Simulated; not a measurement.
Energy difference R1 + R2 → P1, each structure at its B3LYP-D3(BJ)/def2-TZVP stationary point, reached from a drawn start; harmonic modes at that level show minima.
R1: H atom, charge 0, multiplicity 2.
R2: HF (SMILES F), charge 0, multiplicity 1.
P1, FH2 (SMILES F.[H]) (charge 0, multiplicity 2):
```xyz
3

F     -1.2751     0.0000     0.0000
H     -0.3476     0.0000     0.0000
H      1.6228     0.0000     0.0000
```

P less R. No zero-point or thermal terms; singlets are restricted closed shells; open shells are unrestricted. One arrangement of each flexible species, with no search for the lowest. No counterpoise correction.

Correlated levels freeze the cores. CBS: X⁻³ extrapolation of the correlation energy, Hartree–Fock from the larger set.

Programs: an electronic-structure code (Gaussian orbitals). No computed number here is a measurement.

PBE/def2-TZVPPD gives -0.74 kcal/mol for the reaction energy.

Problem. How do the other levels lie against it? Give each less PBE: r2SCAN/def2-TZVPPD, B3LYP/def2-TZVPPD, wB97M-V/def2-TZVPPD, B2PLYP/def2-TZVPPD, MP2/CBS(aug-cc-pVTZ, aug-cc-pVQZ), CCSD(T)/CBS(aug-cc-pVTZ, aug-cc-pVQZ).

Solution. r2SCAN/def2-TZVPPD -0.20; B3LYP/def2-TZVPPD 0.13; wB97M-V/def2-TZVPPD 1.25; B2PLYP/def2-TZVPPD 0.36; MP2/CBS(aug-cc-pVTZ, aug-cc-pVQZ) 0.67; CCSD(T)/CBS(aug-cc-pVTZ, aug-cc-pVQZ) 0.54 kcal/mol. 5 of 6 lie above PBE; the widest gap is to wB97M-V/def2-TZVPPD.

The program is a code for electronic structure.
